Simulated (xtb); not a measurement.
xtb input:

```bash
xtb mol.xyz --gfn 2 --sp --chrg -1 --uhf 0
```
mol.xyz:
```
3

B      0.03154051     0.00000000    -0.86289106
N     -0.04724772     0.00000000     0.41798935
H      0.17303150     0.00000000     1.38852984
```

Question: Which total energy does the run end on?

Answer: -4.67337 Eh (GFN2-xTB).
